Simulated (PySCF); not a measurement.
# From computed data to an observable: oscillator strength and radiative lifetime

Ga(F)2(Cl)(OH2) (ClF2GaH2O), SMILES O.[F][Ga]([Cl])[F] (of its parts, which are bonded in the computed structure), neutral, multiplicity 1.

Coordinates come from a r2SCAN-D4/def2-SVP optimisation. The structure was generated by enumeration; whether it is a known compound was not checked.

TDDFT-B3LYP/def2-SVPD in PySCF puts the first singlet state with f over 0.02 at 6.36 eV (vertical), with the transition dipole (0.000, 0.000, -0.375) in atomic units.

Problem. Find the oscillator strength, the wavelength and the radiative lifetime that this transition would have in vacuum if emission retraced absorption.

Solution. 
|μ|² = 0.1406 au, so |μ| = 0.95 D. ΔE = 6.36/27.211 = 0.2337 hartree. f = (2/3) ΔE |μ|² = 0.022 (the program prints 0.022).
λ = 1239.84/6.36 = 195 nm; ν = 51297 cm⁻¹.
Einstein's coefficient A = 0.6670 ν² f s⁻¹ (ν in cm⁻¹) = 3.8e7 s⁻¹, so τ = 1/A = 26 ns. This state is S1. The figure is the radiative limit of this one transition; relaxation, internal conversion, crossing to triplets and a medium change what is measured.
